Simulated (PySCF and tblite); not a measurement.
Results of a calculation; reference values are marked as such.
2 diastereomers of C8H13FO2, numbered alike:

```
isomer                                                                             SMILES  descriptors (one enantiomer)
     A   [CH3:1][O:2][C@H:3]1[CH2:4][C@@:5]2([CH2:6][F:7])[CH2:8][CH2:9][C@@H:10]1[O:11]2                   3S, 5R, 10S
     B  [CH3:1][O:2][C@@H:3]1[CH2:4][C@@:5]2([CH2:6][F:7])[CH2:8][CH2:9][C@@H:10]1[O:11]2                   3R, 5R, 10S
```

Each isomer is a Boltzmann average at 298.15 K over at most 4 conformers: GFN2-xTB geometries, energies B3LYP/def2-SVP (IEF-PCM, acetonitrile) (D3(BJ) added where defined), GIAO shieldings wB97X-D/pcSseg-1 (IEF-PCM, acetonitrile), GFN2-xTB thermal terms. Programs: PySCF with density fitting and tblite.

Task: What shifts does each isomer give (ppm; of two unlike H on one atom, a is the less shielded)?

Result: 
A: ¹H (against TMS): 5.11 (H6a, 1H), 4.96 (H6b, 1H), 4.58 (H10, 1H), 3.88 (H3, 1H), 3.55 (H1, 3H), 2.33 (H4a, 1H), 2.21 (H9a, 1H), 1.63 (H9b, 1H), 1.53 (H8a, 1H), 1.44 (H8b, 1H), 1.24 (H4b, 1H). ¹³C (against TMS): 89.9 (C5), 89.5 (C6), 85.2 (C3), 82.5 (C10), 61.0 (C1), 41.0 (C4), 35.7 (C8), 25.4 (C9).

B: ¹H (against TMS): 5.15 (H6a, 1H), 5.10 (H6b, 1H), 4.59 (H10, 1H), 3.80 (H3, 1H), 3.50 (H1, 3H), 2.09 (H4a, 1H), 1.83 (H9a, 1H), 1.69 (H4b, 1H), 1.56 (H8a, 1H), 1.56 (H8b, 1H), 1.44 (H9b, 1H). ¹³C (against TMS): 91.4 (C6), 88.6 (C3), 87.3 (C5), 83.0 (C10), 58.3 (C1), 45.2 (C4), 35.3 (C8), 30.1 (C9).

Task: Which carbons tell the isomers apart best?

Result: C9: 25.4 in A, 30.1 in B; C4: 41.0 in A, 45.2 in B; C3: 85.2 in A, 88.6 in B ppm.

The conformer set may be incomplete (the search or the number kept was capped). Shifts are unscaled: against experiment ¹³C can be off by 15 ppm or more and ¹H by 0.8 ppm. The cap on conformers cut off some of the population, so the set may be incomplete.

Time and hardware: the run behind this (24 atoms in its input) took 21 min of wall time on one thread of Arm Neoverse V1, with a peak memory of 1.6 GiB. The host was shared, so the time is rough.
